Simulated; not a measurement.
Born–Oppenheimer molecular dynamics of Br + H2O2 (5 atoms, charge -1, multiplicity 1). It starts from a relaxed structure.

Level of theory: RKS PBE/def2-SVP.

```yaml
ensemble: NVT, Langevin thermostat
time_step: 0.5 fs
steps_asked: 100
set_temperature: 700 K
friction: 0.001 /fs
masses: H 10 u
seed: 874736
```

Frames 0.5 fs apart, positions in Å, forces in eV/Å.

Velocities at 5.0 fs (Å/ps):

```
Br 0.37 0.24 1.26
O 4.69 -8.80 -0.34
O -1.27 -2.81 -5.63
H -0.80 7.87 1.07
H -10.97 6.93 -3.32
```

```xyz
5
Properties=species:S:1:pos:R:3:forces:R:3 time_fs=5.0 energy_less_start_eV=0.091 T=387
Br 0.069 0.376 -2.030 -0.03 0.03 -0.06
O 0.023 -0.959 0.866 -0.12 1.50 -0.19
O -0.069 0.524 1.097 -0.03 -0.18 0.87
H 0.023 -0.833 -0.123 0.10 -0.67 -0.55
H -0.088 0.907 0.163 0.09 -0.68 -0.07
5
Properties=species:S:1:pos:R:3:forces:R:3 time_fs=5.5 energy_less_start_eV=0.106 T=361
Br 0.069 0.376 -2.029 -0.04 0.03 -0.06
O 0.026 -0.963 0.866 -0.14 1.59 -0.25
O -0.070 0.523 1.095 -0.04 -0.16 0.93
H 0.023 -0.829 -0.123 0.10 -0.72 -0.56
H -0.093 0.910 0.161 0.10 -0.74 -0.06
5
Properties=species:S:1:pos:R:3:forces:R:3 time_fs=6.0 energy_less_start_eV=0.121 T=339
Br 0.069 0.376 -2.029 -0.04 0.03 -0.07
O 0.028 -0.967 0.866 -0.15 1.68 -0.31
O -0.070 0.522 1.092 -0.04 -0.14 0.98
H 0.022 -0.825 -0.122 0.11 -0.77 -0.56
H -0.099 0.913 0.159 0.11 -0.80 -0.04
5
Properties=species:S:1:pos:R:3:forces:R:3 time_fs=6.5 energy_less_start_eV=0.136 T=315
Br 0.069 0.376 -2.028 -0.04 0.03 -0.07
O 0.031 -0.970 0.866 -0.16 1.76 -0.37
O -0.071 0.520 1.090 -0.04 -0.11 1.02
H 0.022 -0.822 -0.122 0.12 -0.82 -0.56
H -0.104 0.916 0.158 0.12 -0.86 -0.02
5
Properties=species:S:1:pos:R:3:forces:R:3 time_fs=7.0 energy_less_start_eV=0.151 T=279
Br 0.070 0.377 -2.027 -0.04 0.04 -0.08
O 0.033 -0.974 0.865 -0.18 1.83 -0.42
O -0.071 0.519 1.088 -0.04 -0.08 1.05
H 0.022 -0.819 -0.122 0.13 -0.87 -0.55
H -0.110 0.919 0.156 0.13 -0.91 0.00
5
Properties=species:S:1:pos:R:3:forces:R:3 time_fs=7.5 energy_less_start_eV=0.165 T=250
Br 0.070 0.377 -2.027 -0.05 0.04 -0.08
O 0.035 -0.977 0.865 -0.19 1.89 -0.47
O -0.072 0.517 1.086 -0.05 -0.05 1.07
H 0.021 -0.816 -0.122 0.14 -0.91 -0.56
H -0.115 0.922 0.154 0.15 -0.97 0.04
5
Properties=species:S:1:pos:R:3:forces:R:3 time_fs=8.0 energy_less_start_eV=0.178 T=235
Br 0.070 0.377 -2.026 -0.05 0.04 -0.09
O 0.037 -0.980 0.865 -0.20 1.94 -0.51
O -0.072 0.516 1.084 -0.05 -0.01 1.08
H 0.020 -0.813 -0.122 0.15 -0.95 -0.55
H -0.120 0.925 0.153 0.16 -1.02 0.07
5
Properties=species:S:1:pos:R:3:forces:R:3 time_fs=8.5 energy_less_start_eV=0.191 T=227
Br 0.070 0.377 -2.026 -0.05 0.04 -0.09
O 0.040 -0.982 0.864 -0.21 1.98 -0.56
O -0.073 0.514 1.083 -0.06 0.03 1.08
H 0.020 -0.810 -0.122 0.15 -0.98 -0.55
H -0.125 0.927 0.151 0.17 -1.07 0.11
5
Properties=species:S:1:pos:R:3:forces:R:3 time_fs=9.0 energy_less_start_eV=0.203 T=204
Br 0.070 0.378 -2.025 -0.06 0.04 -0.10
O 0.042 -0.984 0.864 -0.23 2.02 -0.59
O -0.074 0.513 1.081 -0.06 0.07 1.09
H 0.019 -0.808 -0.122 0.16 -1.01 -0.55
H -0.131 0.929 0.150 0.18 -1.12 0.15
5
Properties=species:S:1:pos:R:3:forces:R:3 time_fs=9.5 energy_less_start_eV=0.215 T=194
Br 0.070 0.378 -2.024 -0.06 0.05 -0.10
O 0.044 -0.986 0.864 -0.24 2.06 -0.63
O -0.075 0.512 1.080 -0.06 0.10 1.09
H 0.018 -0.806 -0.122 0.17 -1.04 -0.54
H -0.136 0.931 0.148 0.19 -1.17 0.18
5
Properties=species:S:1:pos:R:3:forces:R:3 time_fs=10.0 energy_less_start_eV=0.225 T=177
Br 0.070 0.378 -2.023 -0.06 0.05 -0.10
O 0.046 -0.988 0.863 -0.25 2.08 -0.67
O -0.075 0.511 1.078 -0.07 0.14 1.09
H 0.018 -0.804 -0.122 0.18 -1.07 -0.53
H -0.141 0.933 0.147 0.21 -1.21 0.22
5
Properties=species:S:1:pos:R:3:forces:R:3 time_fs=10.5 energy_less_start_eV=0.234 T=163
Br 0.071 0.379 -2.023 -0.06 0.05 -0.11
O 0.049 -0.989 0.863 -0.26 2.10 -0.70
O -0.076 0.510 1.077 -0.07 0.18 1.08
H 0.017 -0.803 -0.122 0.18 -1.09 -0.53
H -0.145 0.934 0.145 0.22 -1.25 0.25
```

Of the whole run (50 fs, mean temperature of the second half 362 K): The mean temperature of the second half is 48 % below the set value. A run of 0.05 ps of so small a system gives no equilibrium averages. Limits of this set-up: an anion without diffuse functions, the dipole of an ion depends on the origin.

Time of the run: 110 s on 1 thread of Intel(R) Xeon(R) Processor @ 2.70GHz, on a shared host, peak memory 0.1 GiB.
